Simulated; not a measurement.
Consider the ligand exchange at the Si–C bond: `C[SiH2][GeH2][SH]` + NH₃ → `N[SiH2][GeH2][SH]` + CH₄.

Isolated molecules relaxed with PBE0-D4/def2-TZVP; ΔE leaves out vibrations. CCSD(T)/CBS adds triple-zeta CCSD(T) − MP2 to the extrapolated MP2 energy (def2 sets, frozen cores). This one scheme is used for every species. Functionals use def2-TZVPP. B3LYP here is the variant with VWN-RPA as its local correlation; programs differ in this. For Ge outer-core shells are correlated without core-valence functions, which leaves a few kJ/mol of doubt a bond. Scalar relativity is left out up to krypton. One conformer a species, not always the lowest.

`C[SiH2][GeH2][SH]`:

```xyz
12

C     0.859   -0.133   -1.652
Si   -0.590   -0.682   -0.603
Ge   -0.822    0.775    1.266
S     1.119    0.766    2.385
H     0.671    0.851   -2.085
H     1.039   -0.838   -2.466
H     1.762   -0.069   -1.041
H    -0.363   -2.050   -0.058
H    -1.855   -0.704   -1.389
H    -0.987    2.252    0.864
H    -1.970    0.398    2.224
H     1.137   -0.566    2.557
```

NH₃:

```xyz
4

N    -0.027    0.134    0.246
H    -0.481    0.635   -0.508
H     0.945    0.022   -0.014
H    -0.436   -0.792    0.276
```

`N[SiH2][GeH2][SH]`:

Cartesian coordinates in Å:
```
N 1.363 -1.537 0.736
Si -0.114 -0.944 0.080
Ge -0.089 1.436 -0.029
S -2.022 2.111 -0.931
H 1.670 -2.469 0.511
H 1.652 -1.276 1.664
H -1.359 -1.330 0.809
H -0.220 -1.477 -1.305
H 1.090 2.002 -0.845
H -0.088 2.111 1.355
H -1.885 1.373 -2.044
```

CH₄:

Z-matrix (Å, degrees):
```
C
H 1 1.090
H 1 1.090 2 109.5
H 1 1.090 2 109.5 3 -120.0
H 1 1.090 2 109.5 3 120.0
```

CCSD(T)/CBS gives -42.9 kJ/mol.

Problem. Another level gave -43.7 kJ/mol. Which?
A. HF/def2-TZVPP
B. PBE/def2-TZVPP
C. B3LYP/def2-TZVPP
D. ωB97M-V/def2-TZVPP

Solution. D. ωB97M-V -43.7, PBE -39.6, B3LYP -48.9, HF/def2-TZVPP -55.4 kJ/mol.

Largest T1 diagnostic among the species: 0.011.

In def2-TZVPP, CCSD(T) changes the Hartree–Fock value by +13.1 kJ/mol (the triples alone add +1.6 kJ/mol) and MP2 changes it by +11.5 kJ/mol.

CCSD(T)/CBS has its own doubt, a few kJ/mol and more with outer-core shells, so smaller differences from it don't rank the levels.

Wall-clock times of runs on species here (4 to 12 atoms): B97M-V/def2-TZVPP single point (3 runs), 1 to 4.4 s each; PBE0-D4/def2-TZVPP single point (4 runs), 0.25 to 5.5 s each; wB97M-V/def2-TZVPP single point (4 runs), 0.9 to 18 s each; PBE0-D4/def2-TZVP vibrational analysis (3 runs), 1.7 to 90 s each; PBE0-D4/def2-TZVP relaxation (4 runs), 0.85 to 46 s each; CCSD(T)/def2-TZVPP single point (4 runs), 0.55 s to 5.3 min each. They ran on 2 to 4 threads of various AMD EPYC, Arm Neoverse and Intel Xeon processors (where recorded). Some hosts were shared, and the program was a development build.
